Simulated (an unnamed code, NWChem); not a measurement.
# How methods differ on CH3F3Si (SMILES C[Si](F)(F)F)

The species is CH3F3Si (8 atoms), meant as a singlet with charge 0. As SMILES, `C[Si](F)(F)F`. The coordinates come from a PBE0-D4/def2-TZVP relaxation.

Quantity: the HOMO–LUMO gap, in eV. The values are calculated.

| level | kind | program | value (eV) | CPU time |
| --- | --- | --- | --- | --- |
| HF/6-31G* (spherical functions) | Hartree–Fock | unnamed code | 19.19 | 3.1 s |
| revPBE/6-31G* (spherical functions) | GGA | unnamed code | 9.39 | 5.9 s |
| TPSS/6-31G* (spherical functions) | meta-GGA | NWChem | 9.71 | – |
| r2SCAN/6-31G* (spherical functions) | meta-GGA | unnamed code | 10.39 | 12 s |
| B3LYP/6-31G* (spherical functions) | global hybrid | NWChem | 11.28 | – |
| BHLYP/6-31G* (spherical functions) | global hybrid | NWChem | 14.25 | – |
| r2SCAN0/6-31G* (spherical functions) | hybrid meta-GGA | unnamed code | 12.62 | 14 s |
| wB97M-V/6-31G* (spherical functions) | range-separated hybrid | unnamed code | 16.00 | 72 s |

The values span 9.39 to 19.19 eV. Orbital gaps aren't excitation energies; they tend to grow with the share of exact exchange. Times are those of the runs behind each value, whatever else they computed, on shared processors of several kinds: orders of magnitude only.

Hardware for the timed runs behind this: one thread of various AMD EPYC, Arm Neoverse and Intel Xeon processors. The hosts were shared, and the unnamed code was a development build.
